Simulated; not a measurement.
CH3BrO2Zn, SMILES `OC[O][Zn][Br]`: the same geometry under several functionals.

```yaml
crystal:
  periodic: [false, false, false]
  atoms:
    - {symbol: O, position_ang: [0.064116, 0.661350, 0.725791]}
    - {symbol: C, position_ang: [0.615386, -0.677006, 0.526518]}
    - {symbol: O, position_ang: [0.396078, -0.990870, -0.773302]}
    - {symbol: Zn, position_ang: [-0.585171, 0.429335, -1.395785]}
    - {symbol: Br, position_ang: [-1.821754, 1.847236, -2.603266]}
    - {symbol: H, position_ang: [-0.464338, 0.713309, 1.527729]}
    - {symbol: H, position_ang: [1.685438, -0.622264, 0.766307]}
    - {symbol: H, position_ang: [0.110245, -1.361091, 1.226009]}
basis:
  gaussian: {orbitals: def2-TZVPP}
hamiltonian: {xc: {name: wB97M-V}}
output: {forces: true, orbitals: {seedname: orbitals}}
```

```sh
$ dft run in.yaml --threads 4 --pin off --events-out ev --progress --plain
```

Shortened log:

```
Functional definition: wB97M-V
1603 factors; their error is unknown
270 factors; integrals over basis functions are off by at most 3.9e-5 eV
mean field evaluation 1: about -123635.9205 eV, gradient 6.2e1 eV
mean field evaluation 2: about -123633.3173 eV, gradient 8.4e1 eV
mean field evaluation 4: about -123641.9553 eV, gradient 3.9e0 eV
mean field evaluation 8: about -123641.9793 eV, gradient 1.5e-1 eV
mean field evaluation 16: about -123642.2724 eV, gradient 8.7e-4 eV
mean field -123642.27237358 eV, -4543.7697019869 hartree, gradient 4.5e-5 eV, S^2 0.000000; 0 other end points of the search recorded, 0 dependent functions left out
reference -123642.27242548 eV, -4543.7697038941 hartree; 45, 45 occupied and 202, 202 virtual orbitals, 1603 factors
Total energy: -123642.27242548 eV, -4543.7697038941 hartree
Atom 0 at     0.064116     0.661350     0.725791 Å, force    -0.128601     0.172927     0.076332 eV/Å
Atom 1 at     0.615386    -0.677006     0.526518 Å, force     0.226034    -0.215755     0.332066 eV/Å
Atom 2 at     0.396078    -0.990870    -0.773302 Å, force    -0.033354    -0.075916    -0.213891 eV/Å
Atom 3 at    -0.585171     0.429335    -1.395785 Å, force    -0.038614     0.058970    -0.046224 eV/Å
Atom 4 at    -1.821754     1.847236    -2.603266 Å, force     0.010899    -0.013237     0.013506 eV/Å
Atom 5 at    -0.464338     0.713309     1.527729 Å, force     0.035056     0.003078    -0.060177 eV/Å
Atom 6 at     1.685438    -0.622264     0.766307 Å, force    -0.119048    -0.007204    -0.029201 eV/Å
Atom 7 at     0.110245    -1.361091     1.226009 Å, force     0.047629     0.077137    -0.072411 eV/Å
Dipole moment:     0.050978    -0.111500     0.727044 e Å
```

Hardware: 4 threads of a server CPU on a shared host. Wall time 27 s, peak host memory 1.1 GiB.

With the line `hamiltonian: {xc: {name: B97M-V}}` and no forces (abridged; 20 s):

```
Functional definition: B97M-V
mean field evaluation 16: about -123626.8172 eV, gradient 1.1e-3 eV
mean field -123626.81723535 eV, -4543.2017361326 hartree, gradient 3.8e-5 eV, S^2 0.000000
Total energy: -123626.81729974 eV, -4543.2017384990 hartree
```

Changing it to `hamiltonian: {xc: hse06, dispersion: d4}` and no forces (abridged; 12 s):

```
Functional definition: HSE06
mean field evaluation 16: about -123629.7768 eV, gradient 4.4e-4 eV
mean field -123629.77681525 eV, -4543.3104986879 hartree, gradient 5.3e-5 eV, S^2 0.000000
Total energy: -123629.90703969 eV, -4543.3152843479 hartree
```

The same input with `hamiltonian: {xc: {name: BHLYP}, dispersion: d4}` and no forces (abridged; 11 s):

```
Functional definition: BHLYP
mean field evaluation 16: about -123646.3881 eV, gradient 1.3e-4 eV
mean field -123646.38806597 eV, -4543.9209508923 hartree, gradient 2.2e-5 eV, S^2 0.000000
Total energy: -123646.59982679 eV, -4543.9287329590 hartree
```

The same input with `hamiltonian: {xc: {name: r2SCANh}, dispersion: d4}` and no forces (abridged; 14 s):

```
Functional definition: r2SCANh
mean field evaluation 16: about -123646.3278 eV, gradient 4.7e-4 eV
mean field -123646.32779995 eV, -4543.9187361570 hartree, gradient 5.9e-5 eV, S^2 0.000000
Total energy: -123646.37108579 eV, -4543.9203268821 hartree
```

Changing it to `hamiltonian: {xc: {name: revPBE}, dispersion: d4}` and no forces (abridged; 5.5 s):

```
Functional definition: revPBE
mean field evaluation 16: about -123639.3256 eV, gradient 4.4e-4 eV
mean field -123639.32563072 eV, -4543.6614111842 hartree, gradient 4.5e-5 eV, S^2 0.000000
Total energy: -123639.81828006 eV, -4543.6795157135 hartree
```

HSE06 is the plane-wave form, built on full-range PBE exchange.

Hardware used for the timed runs behind this: 4 threads of Arm Neoverse V1. The machines were shared with other jobs. The program was a development build.
